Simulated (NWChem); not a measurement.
System: C2H4O2Si; SMILES O1C=CO[SiH2]1

Output (shortened):

```
             Northwest Computational Chemistry Package (NWChem) 7.3.0
             --------------------------------------------------------

                             Geometry "geometry" -> ""
                             -------------------------

 Output coordinates in angstroms (scale by  1.889725989 to convert to a.u.)

  No.       Tag          Charge          X              Y              Z
 ---- ---------------- ---------- -------------- -------------- --------------
    1 C                    6.0000     0.00000000    -0.66807500     1.28036500
    2 C                    6.0000     0.00000000     0.66807500     1.28036500
    3 O                    8.0000     0.00000000     1.26230600     0.02007700
    4 Si                  14.0000     0.00000000     0.00000000    -1.10357700
    5 O                    8.0000     0.00000000    -1.26230600     0.02007700
    6 H                    1.0000     0.00000000    -1.34288400     2.12470300
    7 H                    1.0000     0.00000000     1.34288400     2.12470300
    8 H                    1.0000    -1.21532500     0.00000000    -1.95460400
    9 H                    1.0000     1.21532500     0.00000000    -1.95460400

 Effective nuclear repulsion energy (a.u.)     232.6877479529

  xc_inp: hfexch multiplicative factor not found.

                                 NWChem DFT Module
                                 -----------------

 Summary of "ao basis" -> "ao basis" (spherical)
 ------------------------------------------------------------------------------
       Tag                 Description            Shells   Functions and Types
 ---------------- ------------------------------  ------  ---------------------
 C                           6-31g*                  6       14   3s2p1d
 O                           6-31g*                  6       14   3s2p1d
 Si                          6-31g*                  8       18   4s3p1d
 H                           6-31g*                  2        2   2s

            General Information
            -------------------
          SCF calculation type: DFT
          Wavefunction type:  closed shell.
          No. of atoms     :     9
          No. of electrons :    46
           Alpha electrons :    23
            Beta electrons :    23
          Charge           :     0
          Spin multiplicity:     1
          Use of symmetry is: off; symmetry adaption is: off
          Maximum number of iterations: 150
          AO basis - number of functions:    82
                     number of shells:    40
          Convergence on energy requested:  1.00D-06
          Convergence on density requested:  1.00D-05
          Convergence on gradient requested:  5.00D-04

              XC Information
              --------------
                     Hartree-Fock (Exact) Exchange  1.000

      Superposition of Atomic Density Guess
      -------------------------------------

 Sum of atomic energies:        -515.63945044

      Non-variational initial energy
      ------------------------------

 Total energy =    -518.004988
 1-e energy   =   -1172.570376
 2-e energy   =     421.877639
 HOMO         =      -0.222296
 LUMO         =       0.051635

     ---------------------------------------------
      Total Density - Mulliken Population Analysis
     ---------------------------------------------

    Atom       Charge   Shell Charges
 -----------   ------   -------------------------------------------------------
    1 C    6     5.88   2.00  0.71  1.78  0.50  0.84  0.06
    2 C    6     5.88   2.00  0.71  1.78  0.50  0.84  0.06
    3 O    8     8.84   2.00  0.93  3.06  0.93  1.91  0.02
    4 Si  14    12.84   2.00  2.00  5.97  0.87  1.29  0.24  0.25  0.21
    5 O    8     8.84   2.00  0.93  3.06  0.93  1.91  0.02
    6 H    1     0.77   0.46  0.31
    7 H    1     0.77   0.46  0.31
    8 H    1     1.08   0.47  0.61
    9 H    1     1.08   0.47  0.61

[...]

                     NWChem Electrostatic Potential Fit Module
                     -----------------------------------------

 Atom parameters

 Number of atoms is                                    9
 Number of basis functions is                         82

 Grid parameters

 Maximum number of grid points is                  38138
 Number of grid points is                          38137
 Grid range                                     0.300000 nm
 Grid spacing                                   0.020000 nm
 Probe radius                                   0.070000 nm
 Atom radius factor                             1.000000

 Atomic radii

    1    0.100000
    6    0.147000
    8    0.136000
   14    0.187000
 FASTESP  F
  using M.O. file = ./job.movecs

    Atom              Coordinates                           Charge

                                                  ESP

    1 C     0.000000   -0.066808    0.128037   -0.007680
    2 C     0.000000    0.066808    0.128037   -0.032505
    3 O     0.000000    0.126231    0.002008   -0.449087
    4 Si    0.000000    0.000000   -0.110358    0.986761
    5 O     0.000000   -0.126231    0.002008   -0.455953
    6 H     0.000000   -0.134288    0.212470    0.141222
    7 H     0.000000    0.134288    0.212470    0.146034
    8 H    -0.121533    0.000000   -0.195460   -0.164039
    9 H     0.121533    0.000000   -0.195460   -0.164753
                                            ------------
                                                0.000000

 Dipole moment                                  0.178421

 Quadrupole moment Qxx                         -4.582852
                   Qyy                         -9.472107
                   Qzz                         14.054960

 RMS deviation kJ/mol                           0.079297

 RRMS %                                        41.895165
```

Level: Hartree-Fock/6-31G* (spherical d). Coordinates come from a B3LYP/6-31G* (spherical d) optimisation.

Reconstruct the input file.

Several could match; the one computed here: the input that was run:
```
start job
memory heap 200 mb stack 900 mb global 1100 mb
geometry units angstroms noautosym nocenter noautoz
  C      0.000000    -0.668075     1.280365
  C      0.000000     0.668075     1.280365
  O      0.000000     1.262306     0.020077
  Si     0.000000     0.000000    -1.103577
  O      0.000000    -1.262306     0.020077
  H      0.000000    -1.342884     2.124703
  H      0.000000     1.342884     2.124703
  H     -1.215325     0.000000    -1.954604
  H      1.215325     0.000000    -1.954604
end
basis spherical
  * library 6-31g*
end
dft
  xc hfexch
  iterations 150
  mulliken
end
task dft energy
esp
  recalculate
  probe 0.07
  range 0.3
  factor 1.0
  spacing 0.02
end
task esp
```
